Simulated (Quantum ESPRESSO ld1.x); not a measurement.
Input (ld1.x (Quantum ESPRESSO 7.5)):

```
 &input
    zed=93.0,
    iswitch=1,
    rel=1,
    dft='RXC-VWN',
    config='[Ne] 3s2 3p4 3d7 4p2 4s0 4d0 5p0 4f0',
    verbosity='high',
    prefix='ld1',
    max_out_wfc=37,
    file_charge='ld1.rho',
 /
```

Command: `OMP_NUM_THREADS=1 ld1.x < ld1.in > ld1.out`

Output:

```
     Program LD1 v.7.5 starts

     --------------------------- All-electron run ----------------------------

     scalar relativistic calculation

     atomic number is 93.00
     dft =RXC-VWN   lsd =0 sic =0 latt =0  beta=0.20 tr2=1.0E-14
     Exchange-correlation= RXC-VWN
                           (   3   2   0   0   0   0   0)
     mesh =2143 r(mesh) =  99.82319 a.u. xmin = -8.00 dx = 0.00800
     1 Ry =  13.60569312 eV, c = 137.03599908

     n l     nl                  e(Ry)          e(Ha)          e(eV)
     1 0     1S 1( 2.00)   -9072.560879764   -4536.280439882-123438.4791697
     2 0     2S 1( 2.00)   -1998.628550055    -999.314275027 -27192.7267189
     2 1     2P 1( 6.00)   -1719.650694913    -859.825347456 -23397.0396337
     3 0     3S 1( 2.00)    -746.140642314    -373.070321157 -10151.7606059
     3 1     3P 1( 4.00)    -667.023091525    -333.511545763  -9075.3114892
     3 2     3D 1( 7.00)    -606.813083673    -303.406541837  -8256.1125995
     4 1     4P 1( 2.00)    -349.322463700    -174.661231850  -4752.7742421
     4 0     4S 1( 0.00)    -380.105604936    -190.052802468  -5171.6002151
     4 2     4D 1( 0.00)    -324.975724865    -162.487862432  -4421.5199849
     5 1     5P 1( 0.00)    -214.631309841    -107.315654921  -2920.2077363
     4 3     4F 1( 0.00)    -307.518986156    -153.759493078  -4184.0089551

     final scf error:  7.6E-16 reached in  25 iterations

     Etot =  -47416.409212 Ry,  -23708.204606 Ha, -645133.112737 eV

     Ekin =   57348.091807 Ry,   28674.045904 Ha,  780260.538315 eV
     Encl = -110282.942281 Ry,  -55141.471140 Ha,-1500475.869374 eV
     Eh   =    5940.512816 Ry,    2970.256408 Ha,   80824.794362 eV
     Exc  =    -422.071554 Ry,    -211.035777 Ha,   -5742.576041 eV

     normalization and overlap integrals

     s(1S/1S) =  1.000000  <r> =   0.0135  <r2> =    0.0003  r(max) =   0.0080
     s(1S/2S) = -0.055546
     s(1S/3S) = -0.025133
     s(1S/4S) = -0.014747
     s(2S/2S) =  1.000000  <r> =   0.0563  <r2> =    0.0038  r(max) =   0.0476
     s(2S/3S) = -0.016645
     s(2S/4S) = -0.009199
     s(2P/2P) =  1.000000  <r> =   0.0525  <r2> =    0.0034  r(max) =   0.0406
     s(2P/3P) = -0.012586
     s(2P/4P) = -0.006789
     s(2P/5P) = -0.004493
     s(3S/3S) =  1.000000  <r> =   0.1409  <r2> =    0.0227  r(max) =   0.1326
     s(3S/4S) = -0.007106
     s(3P/3P) =  1.000000  <r> =   0.1435  <r2> =    0.0238  r(max) =   0.1336
     s(3P/4P) = -0.006061
     s(3P/5P) = -0.003718
     s(3D/3D) =  1.000000  <r> =   0.1289  <r2> =    0.0192  r(max) =   0.1085
     s(3D/4D) = -0.004600
     s(4P/4P) =  1.000000  <r> =   0.2814  <r2> =    0.0898  r(max) =   0.2835
     s(4P/5P) = -0.003422
     s(4S/4S) =  1.000000  <r> =   0.2717  <r2> =    0.0832  r(max) =   0.2724
     s(4D/4D) =  1.000000  <r> =   0.2735  <r2> =    0.0857  r(max) =   0.2724
     s(5P/5P) =  1.000000  <r> =   0.4630  <r2> =    0.2413  r(max) =   0.4884
     s(4F/4F) =  1.000000  <r> =   0.2446  <r2> =    0.0669  r(max) =   0.2160

     ------------------------ End of All-electron run ------------------------
```

Run on one thread of a shared host, so times are rough (Intel(R) Xeon(R) Processor @ 2.60GHz): 0.42 s of CPU time, 1.5 s wall, 25 iterations on 2143 mesh points.
